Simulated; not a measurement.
Two isomers of C5H10O3: A = `OCC1OCCCO1`, B = `COCCOC(C)=O`.

Calculated with an electronic-structure code (gas phase, PBE0-D4/def2-TZVP geometries, no zero-point term in ΔE). CCSD(T)/CBS adds triple-zeta CCSD(T) − MP2 to the extrapolated MP2 energy (def2 sets, frozen cores). Functionals use def2-TZVPP. B3LYP here is the variant with VWN-RPA as its local correlation; programs differ in this. Each species was taken in one conformer, which may not be the lowest.

Task: Which is lower in electronic energy at CCSD(T)/CBS, and by how much? (An estimate is asked.)

Result: Computed: B, by 7.3 kcal/mol.

Task: Give E(B) − E(A) in kcal/mol with B3LYP, CCSD/def2-TZVPP, PBE0-D4, ωB97M-V, HF/def2-TZVPP, MP2/def2-TZVPP, B2PLYP. (An estimate is asked.)

Result: the program gave: B3LYP -14.3, CCSD/def2-TZVPP -7.8, PBE0-D4 -7.5, ωB97M-V -8.5, HF/def2-TZVPP -13.4, MP2/def2-TZVPP -7.7, B2PLYP -12.4. None reverses the order clearly.

Largest T1 diagnostic: 0.013.

From PBE to PBE0 (25 % exact exchange), in def2-TZVPP and without D4, E(B) − E(A) moves by +3.8 kcal/mol. The D4 term adds +1.6 kcal/mol with B3LYP and +0.8 kcal/mol with PBE0; it sums over pairs of atoms, weighted by their polarisabilities, and B3LYP, whose exchange is more repulsive, gets the larger term.

Wall times of runs on species here (18 atoms): B97M-V/def2-TZVPP single point, 4.4 s; PBE0-D4/def2-TZVPP single point (2 runs), 2.4 to 7 s each; CCSD(T)/def2-TZVPP single point (2 runs), 26 to 30 s each; PBE0-D4/def2-TZVP relaxation (2 runs), 26 to 38 s each. They ran on one NVIDIA H100 GPU, with 2 threads of AMD EPYC 7R13. The hosts and some GPUs were shared, and the program was a development build.
